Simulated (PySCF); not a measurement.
**Ionising AtO**

PBE0; At cc-pVDZ-PP with ECP60, O cc-pVDZ; scalar-relativistic core potentials (PySCF 2.14). Neutral (UKS): doublet (π ↑), Re = 2.044 Å, ωe = 584 cm⁻¹, De = 1.85 eV, HOMO -6.92 eV, LUMO -3.72 eV.

AtO⁺ (UKS): triplet (π ↑↑), Re = 1.944 Å, ωe = 734 cm⁻¹. The energies at the minima are -337.53265 hartree for AtO and -337.18928 for AtO⁺.

(1) Work out the adiabatic ionisation energy, without and with harmonic zero-point energies (1 hartree = 27.2114 eV, 1 eV = 8065.5 cm⁻¹), and the change of the bond length.

Spin–orbit coupling is left out, which matters for elements this heavy, above all for dissociation energies. States were picked by a PBE0 search and need not be the measured ground states.

Answers

(1) At PBE0: 0.34337 hartree = 9.344 eV between the minima; the zero-point term (734.0 − 584.0)/2 cm⁻¹ = +0.009 eV makes it 9.353 eV. Re changes by -10.0 pm against the neutral. The electron leaves a π orbital, and the shorter bond of the ion fits an antibonding orbital, or a change in how ionic the bond is.
